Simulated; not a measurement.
Values are calculated unless marked as measured or tabulated.
All-electron atom: Am+ in [Rn] 5f7 7s1.

Level of theory: scalar-relativistic Kohn-Sham, r2SCAN, spin-unpolarised, spherical densities, finite nucleus; meta-GGA in the generalised Kohn-Sham scheme; Fermi nuclear charge, rms radius 5.9048 fm (a radial shooting solver on a logarithmic mesh with Libxc functionals).

Energy parts (eV):
total: -826393.77
kinetic: 984068.78
electron-nucleus: -2102572.30
Hartree: 305724.43
exchange-correlation: -13614.68

Orbitals (lengths in bohr, moments of r in powers of bohr; <r^-3> diverges for s and p1/2):
| orbital | occ. | eigenvalue (eV) | <r^-3> | <r^4> | <r> |
|---|---|---|---|---|---|
| 1s | 2 | -125544.6 | - | 1.651e-07 | 0.01301 |
| 2s | 2 | -23808.97 | - | 0.00002223 | 0.05458 |
| 2p | 6 | -19562.10 | 54530 | 0.00002091 | 0.05131 |
| 3s | 2 | -6093.232 | - | 0.0007808 | 0.1408 |
| 3p | 6 | -4919.360 | 13420 | 0.0009551 | 0.1458 |
| 3d | 10 | -3945.680 | 1443 | 0.0007423 | 0.1329 |
| 4s | 2 | -1594.322 | - | 0.01549 | 0.3039 |
| 4p | 6 | -1210.056 | 3591 | 0.02180 | 0.3284 |
| 4d | 10 | -837.8867 | 354.7 | 0.02720 | 0.3403 |
| 4f | 14 | -450.4700 | 80.20 | 0.02984 | 0.3339 |
| 5s | 2 | -363.6298 | - | 0.2718 | 0.6282 |
| 5p | 6 | -243.4006 | 869.8 | 0.4497 | 0.7075 |
| 5d | 10 | -119.6682 | 71.34 | 0.9055 | 0.8249 |
| 6s | 2 | -58.2836 | - | 6.813 | 1.393 |
| 6p | 6 | -30.0212 | 133.0 | 17.50 | 1.736 |
| 7s | 1 | -8.8186 | - | 385.2 | 3.793 |
| 5f | 7 | -8.6584 | 7.270 | 13.14 | 1.341 |
| 6d | 0 | -6.5172 | 4.142 | 214.0 | 3.036 |
| 7p | 0 | -4.7966 | 12.58 | 1049 | 4.896 |

The highest occupied level is 5f at -8.658 eV. The density falls to 0.001 e/bohr^3 at r = 4.56 bohr. Summed over all electrons, <r^2> = 73.30 bohr^2, which gives a Langevin (diamagnetic) susceptibility term of -58.1 x 10^-6 cm^3/mol. For comparison, the ionisation energy in NIST's Atomic Spectra Database is 11.7 eV (semi-empirical). In exact Kohn-Sham theory the highest level is minus the ionisation energy, but local and semilocal functionals leave it too shallow, through self-interaction and a potential that decays too fast; potentials with the right tail come closer.

Beside tabulated values, note that spin-unpolarised runs miss the spin-polarisation part of the exchange energy of open shells, and scalar-relativistic runs lack spin-orbit coupling.

Cost: the calculation behind this took 0.2 s of wall time on one thread (processor not recorded).
